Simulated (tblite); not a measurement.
Species: C6H12F3P.
Geometry (GFN2-xTB, Å), atoms numbered from 1 in this order:
```
atom  x, y, z in Å
C1     2.3076    0.7482   -0.7733
C2     1.4980    0.5535    0.2535
P3    -0.1500   -0.2014    0.0838
C4     0.5177   -1.9115   -0.4036
C5    -1.1411    0.0492   -1.4407
C6    -0.9778   -0.8261    1.5968
C7    -0.7977    1.7176    0.6193
F8    -0.3767    2.6875   -0.2322
F9    -2.1521    1.8521    0.6678
F10   -0.3664    2.1072    1.8480
H11    3.2517    1.2566   -0.6630
H12    2.0608    0.4079   -1.7655
H13    1.7365    0.9227    1.2433
H14    1.1842   -2.2909    0.3704
H15    1.0878   -1.8471   -1.3288
H16   -0.2854   -2.6327   -0.5497
H17   -0.7498    0.9242   -1.9595
H18   -2.1729    0.2519   -1.1559
H19   -1.0972   -0.8210   -2.0903
H20   -1.5487   -0.0627    2.1180
H21   -1.6343   -1.6447    1.3049
H22   -0.2047   -1.2210    2.2558
```

Computed with GFN2-xTB (tblite): harmonic, unscaled wavenumbers at the GFN2-xTB geometry, gas phase. Against measured fundamentals such values can be off by several per cent, at times by over 20. The optimisation stopped once no atom felt more than 0.01 eV/Å.

Lowest wavenumbers of the output (negative numbers stand for imaginary wavenumbers):
```
mode    cm-1
  1     -61.6
  2      72.3
  3      76.9
  4      97.5
  5     114.5
  6     141.5
  7     154.4
  8     179.8
  9     229.8
 10     246.3
```

Task: Is this structure a minimum?

Result: No. 1 mode is imaginary beyond 20i (62i cm⁻¹), so at this level the point lies at or near a first-order saddle.

Task: Which atoms move in the imaginary mode?

Result: 62i: H22 (methyl hydrogen) 32 %, H21 (methyl hydrogen) 28 %, H20 (methyl hydrogen) 20 %. These are shares of the mass-weighted motion.

Task: What is the remedy?

Result: Step along that mode in both directions, optimise again with tighter thresholds and repeat the frequencies. The zero-point energy of this point (103.2 kcal/mol) counts the 59 real modes alone, and thermal corrections from it aren't those of a minimum.
